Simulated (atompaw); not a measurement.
# Cutoff test, chromium (Cr), PAW (atompaw)

| Item | Value |
| --- | --- |
| Element | Cr (Z = 24) |
| Generator | atompaw 4.2.0.5 |
| Type | PAW |
| Functional | LDA (PW92) |
| Relativity | non-relativistic |
| Frozen core | [Ne] |
| Valence charge | 14 |
| Reference configuration | 3s2 3p6 3d5 4s0.5 4p0.5 |
| Partial waves | 3s (bound); 4s (bound); 3p (bound); 4p (bound); 3d (bound); 3d channel at 0.2 Ry |
| Local potential | ultrasoft scheme with l = 3 at 1 Ry, radius 1.65 bohr |
| Core correction | smooth core density matched at 1.70 bohr |
| Augmentation charge | besselshape compensation charge, radius 1.80 bohr; PAW radius 1.80 bohr; waves and projectors: bloechl |

The pseudo-atom Hamiltonian at the reference potential is diagonalised in spherical Bessel functions j_l(qr) that vanish at 20 bohr, with q² up to the cutoff. All-electron valence levels (Ry): 3s -5.3511, 4s -0.3379, 3p -3.3619, 4p -0.1099, 3d -0.2878.

How do the lowest levels (Ry) of each channel move with the cutoff, and are there ghosts?

| cutoff (Ry) | s #1 | s #2 | p #1 | p #2 | d #1 | f #1 | Σ f·Δε (mRy) |
| --- | --- | --- | --- | --- | --- | --- | --- |
| 8 | -4.7803 | -0.2835 | -2.1313 | -0.0635 | 0.0212 | 0.0883 | 10120.7 |
| 15 | -5.2374 | -0.3263 | -3.0246 | -0.0901 | -0.0818 | 0.0883 | 3296.8 |
| 25 | -5.3422 | -0.3371 | -3.3023 | -0.1041 | -0.2495 | 0.0883 | 569.9 |
| 45 | -5.3510 | -0.3379 | -3.3605 | -0.1097 | -0.2872 | 0.0883 | 11.4 |
| 60 | -5.3511 | -0.3379 | -3.3617 | -0.1099 | -0.2878 | 0.0883 | 1.1 |
| 90 | -5.3511 | -0.3379 | -3.3619 | -0.1099 | -0.2878 | 0.0883 | 0.0 |
| 400 | -5.3511 | -0.3379 | -3.3619 | -0.1099 | -0.2878 | 0.0883 | 0.0 |

Result: no extra level below or beside the all-electron valence levels (s, p, d, f tested); 10 mRy is reached at 50 Ry and 1 mRy at 70 Ry.

Time and hardware: the atompaw run behind this took 0.83 s of wall time on one thread (processor not recorded).
